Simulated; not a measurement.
Species: Gd II. Configuration: [Kr] 4d10 4f8 5s2 5p5 6s2 (not the ground configuration).

Method: scalar-relativistic Kohn-Sham, PBE, spin-polarised, spherical densities, finite nucleus; open shells are filled with parallel spins first (spin-orbit coupling, left out, can overturn this in heavy ions); Fermi nuclear charge, rms radius 5.1569 fm; computed with a radial shooting solver on a logarithmic mesh with Libxc functionals.

Energy parts (eV):
part                      energy
total                 -306661.47
kinetic                329239.48
electron-nucleus      -747740.04
Hartree                118609.34
exchange-correlation    -6770.26

Orbitals (lengths in bohr, moments of r in powers of bohr; <r^-3> diverges for s and p1/2; r(max) is where P^2 peaks):
orbital  occ.  eigenvalue (eV)   <1/r>  <r^-3>      <r^4>   r(max)
1s up       1        -50099.97   71.64       -  1.141e-06  0.01392
1s down     1        -50099.90   71.64       -  1.141e-06  0.01392
2s up       1        -8275.599   16.62       -  0.0001815  0.07900
2s down     1        -8275.528   16.62       -  0.0001815  0.07900
2p up       3        -7365.618   15.52   11420  0.0001356  0.06394
2p down     3        -7365.536   15.52   11430  0.0001356  0.06394
3s up       1        -1837.495   6.097       -   0.007034   0.2243
3s down     1        -1835.335   6.103       -   0.007012   0.2242
3p up       3        -1555.497   5.732    2395   0.007377   0.2201
3p down     3        -1553.339   5.738    2400   0.007348   0.2200
3d up       5        -1182.905   5.439   323.1   0.005893   0.1801
3d down     5        -1181.241   5.444   323.8   0.005860   0.1800
4s up       1        -375.0479   2.566       -     0.1743   0.5159
4s down     1        -369.9614   2.565       -     0.1743   0.5158
4p up       3        -282.2701   2.357   532.1     0.2294   0.5386
4p down     3        -277.2064   2.356   531.4     0.2295   0.5384
4d up       5        -153.9307   2.073   59.77     0.3669   0.5600
4d down     5        -148.8693   2.072   59.65     0.3689   0.5597
4f up       7         -15.7797   1.490   7.731      3.122   0.5734
4f down     1         -11.0947   1.451   7.418      4.897   0.5753
5s up       1         -58.5332  0.9929       -      5.884    1.200
5s down     1         -54.9128  0.9772       -      6.295    1.210
5p up       3         -36.0464  0.8414   73.50      11.45    1.358
5p down     2         -33.1106  0.8197   68.74      12.83    1.377
6s up       1         -10.3387  0.3578       -      286.6    3.139
6s down     1          -9.9201  0.3463       -      320.8    3.240

The highest occupied level is 6s down at -9.920 eV. Summed over all electrons, <r^2> = 64.15 bohr^2, which gives a Langevin (diamagnetic) susceptibility term of -50.8 x 10^-6 cm^3/mol. The electron density at the nucleus is 6.583e+05 e/bohr^3 (large components only).

Cost: the run behind this needed 0.32 s of wall time on one thread (processor not recorded).
